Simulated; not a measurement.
CH5BCl2O, singlet: at a first-order saddle point.

Input (in.yaml):

```yaml
crystal:
  periodic: [false, false, false]
  atoms:
    - {symbol: B, position_ang: [-1.090581, 0.456603, -0.040078]}
    - {symbol: H, position_ang: [-1.736664, -0.433405, 0.765438]}
    - {symbol: Cl, position_ang: [-1.268941, -0.149041, -1.718185]}
    - {symbol: Cl, position_ang: [-1.750918, 2.075035, 0.317826]}
    - {symbol: H, position_ang: [-0.737387, -0.483709, 0.979155]}
    - {symbol: O, position_ang: [0.254463, 0.207280, 0.616447]}
    - {symbol: C, position_ang: [1.366059, -0.323826, -0.100374]}
    - {symbol: H, position_ang: [2.153716, -0.509581, 0.627812]}
    - {symbol: H, position_ang: [1.105331, -1.249463, -0.616220]}
    - {symbol: H, position_ang: [1.705021, 0.410107, -0.831720]}
basis:
  gaussian: {orbitals: def2-TZVPP}
hamiltonian: {xc: pbe, dispersion: d4}
```

Run by:

```bash
dft run in.yaml --threads 4 --pin off --events-out ev --progress --plain --max-ram 9574MiB
```

Output of the program:

```
Functional definition: PBE
  name "PBE"
  cite "Perdew, Burke & Ernzerhof, Phys. Rev. Lett. 77, 3865 (1996) doi:10.1103/PhysRevLett.77.3865"
  parent pbe
  parameter kappa = 0.804
  parameter beta = 0.06672455060314922
  exchange = pbe_x(kappa = kappa, mu = beta*pi^2/3)
  correlation = pbe_c(beta = beta)
1383 factors; their error is unknown
mean field evaluation 1: about -28867.9770 eV, gradient 5.9e1 eV
mean field evaluation 2: about -28845.3888 eV, gradient 1.2e2 eV
mean field evaluation 4: about -28875.2424 eV, gradient 7.6e0 eV
mean field evaluation 8: about -28875.3482 eV, gradient 2.6e-1 eV
mean field evaluation 16: about -28875.3162 eV, gradient 4.2e-4 eV
mean field -28875.31617106 eV, -1061.1482968942 hartree, gradient 5.4e-5 eV, S^2 0.000000; 0 other end points of the search recorded, 0 dependent functions left out
reference -28875.31621224 eV, -1061.1482984074 hartree; 29, 29 occupied and 218, 218 virtual orbitals, 1383 factors
Total energy: -28875.54899315 eV, -1061.1568529482 hartree
```

The lines “mean field evaluation” count trial sets of orbitals through the whole run, from several starts and some on an approximate energy, so they need not fall steadily or lie above the final value.

The run took about 2.2 s on 4 CPU threads of an Arm Neoverse V1 (shared host).
